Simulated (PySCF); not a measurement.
Highest occupied level (eV) of eight silicon and germanium compounds: PBE beside ωB97X, computed with PySCF for isolated molecules in the bases named; differences from unrounded values. The eight are the first of their class met in an unordered collection, after screening for sound electronic states; none was chosen by its value. Each molecule has one DFT geometry for both levels.

| molecule | basis | ωB97X |
|---|---|---|
| SiH2Br2, SMILES Br[SiH2]Br | def2-TZVPD | -10.97 |
| Se(OH)(OSiH3) (H4O2SeSi), SMILES [Se](O[SiH3])O | def2-TZVP | -9.14 |
| Si(Cl)2(SiH3)2 (Cl₂H₆Si₃), SMILES [SiH3][Si]([SiH3])(Cl)Cl | def2-TZVP | -10.00 |
| C2H7NSi2, SMILES N1[Si@H]([SiH2]C=1)C | def2-TZVP | -8.96 |
| C2H10FNSi2, SMILES CC[SiH2][Si@@H](N)F | def2-TZVP | -10.11 |
| H7NO2Si2, SMILES [SiH3]O[Si@@H](O)N | def2-TZVP | -10.39 |
| C3H8O2Si, SMILES OC[SiH]1COC1 | def2-TZVP | -9.67 |
| ClH5SSi2, SMILES [SiH3]S[SiH2]Cl | def2-TZVP | -10.12 |

Q: Estimate the PBE values and say how PBE differs from ωB97X over the set. (The exact figures need the calculation; the answer reports its results.)

A: 
```tsv
molecule	PBE	difference
SiH2Br2, SMILES Br[SiH2]Br	-7.37	3.60
Se(OH)(OSiH3) (H4O2SeSi), SMILES [Se](O[SiH3])O	-5.47	3.67
Si(Cl)2(SiH3)2 (Cl₂H₆Si₃), SMILES [SiH3][Si]([SiH3])(Cl)Cl	-6.66	3.33
C2H7NSi2, SMILES N1[Si@H]([SiH2]C=1)C	-5.32	3.64
C2H10FNSi2, SMILES CC[SiH2][Si@@H](N)F	-6.51	3.61
H7NO2Si2, SMILES [SiH3]O[Si@@H](O)N	-6.40	3.99
C3H8O2Si, SMILES OC[SiH]1COC1	-5.67	4.00
ClH5SSi2, SMILES [SiH3]S[SiH2]Cl	-6.59	3.53
```
PBE lies below ωB97X in 0 and above it in 8 of the eight; the mean signed difference is 3.67 and the largest 4.00 eV.
